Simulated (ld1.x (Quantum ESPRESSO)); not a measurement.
cobalt: PAW pseudisation with PBE, fully relativistic reference atom.

Input for ld1.x (Quantum ESPRESSO) 7.5:

```
&input
   title='Co', zed=27., rel=2, dft='PBE', iswitch=3,
   config='[Ar] 3d7 4s2 4p0', rel_dist='average',
   nld=5, rlderiv=2.45, eminld=-7.0, emaxld=5.0, deld=0.02
 /
 &inputp
   pseudotype=3, lpaw=.true., tm=.true., lloc=-2, rcloc=1.55,
   nlcc=.false.,
   which_augfun='PSQ', rmatch_augfun=0.95,
   file_pseudopw='Co.UPF', file_wfcaegen='ae.wfc', file_wfcncgen='nc.wfc', file_beta='beta', file_chi='chi', file_wfcusgen='us.wfc'
 /
6
4S  1  0   2.00   0.00  1.80  2.25  0.0
4S  1  0   0.00   2.25  1.80  2.25  0.0
3P  2  1   6.00   0.00  1.15  1.25  0.0
4P  3  1   0.00   0.00  1.15  1.25  0.0
3D  3  2   7.00   0.00  1.40  1.50  0.0
3D  3  2   0.00   2.85  1.40  1.50  0.0
 &test
   configts(1)='3p6 3d7 4s2 4p0'
 /
```

Command:

```bash
ld1.x < Co.in > Co.out
```

Resulting log (shortened: banner, matrices, multipoles, cross overlaps and the repeated all-electron block are left out):

```
[... start of the log left out ...]
     Wfc 3P LC norm =  0.99966507 SC norm =  0.00033491 missing  0.00000002
     Speed at rcutus      0.518 a.u.,  v/c =  0.003778,  (v/c)^2 = -0.00001428

     Wfc 4P LC norm =  0.99998617 SC norm =  0.00001344 missing  0.00000039
     Speed at rcutus      0.218 a.u.,  v/c =  0.001592,  (v/c)^2 =  0.00000253

     Wfc 4P LC norm =  0.99998657 SC norm =  0.00000983 missing  0.00000360
     Speed at rcutus      0.201 a.u.,  v/c =  0.001466,  (v/c)^2 =  0.00000215

     Wfc 3D LC norm =  0.99978623 SC norm =  0.00021376 missing  0.00000002
     Speed at rcutus      0.813 a.u.,  v/c =  0.005934,  (v/c)^2 =  0.00003521

     Wfc 3D LC norm =  0.99978817 SC norm =  0.00021092 missing  0.00000090
     Speed at rcutus      0.819 a.u.,  v/c =  0.005978,  (v/c)^2 =  0.00003573
      Wfc-us  4S rcutus= 2.235  Estimated cut-off energy=     8.80 Ry
      Wfc-us  4S rcutus= 2.235  Estimated cut-off energy=    14.61 Ry
      Wfc-us  3P rcutus= 1.258  Estimated cut-off energy=    52.78 Ry
      Wfc-us  3P rcutus= 1.258  Estimated cut-off energy=    52.68 Ry
      Wfc-us  4P rcutus= 1.258  Estimated cut-off energy=    96.61 Ry
      Wfc-us  4P rcutus= 1.258  Estimated cut-off energy=    95.86 Ry
      Wfc-us  3D rcutus= 1.498  Estimated cut-off energy=    51.82 Ry
      Wfc-us  3D rcutus= 1.498  Estimated cut-off energy=    51.80 Ry
      Wfc-us  3D rcutus= 1.498  Estimated cut-off energy=    96.02 Ry
      Wfc-us  3D rcutus= 1.498  Estimated cut-off energy=    95.94 Ry

     Required augmentation: PSQ   radius:    0.950000

     Q pseudized with Bessel functions
     Expected ecutrho=     495.1944 due to l1=  1   l2=  2

 %%%%%%%%%%%%%%%%%%%%%%%%%%%%%%%%%%%%%%%%%%%%%%%%%%%%%%%%%%%%%%%%%%%%%%%%%%%%%%
     Error in routine new_paw_hamiltonian (1):
     negative rho
 %%%%%%%%%%%%%%%%%%%%%%%%%%%%%%%%%%%%%%%%%%%%%%%%%%%%%%%%%%%%%%%%%%%%%%%%%%%%%%

     stopping ...
```

The run stopped because the spherical valence density built from the smooth waves and the augmentation charge turned negative at some radius.

The run took about 0.19 s on one core of a shared server CPU.
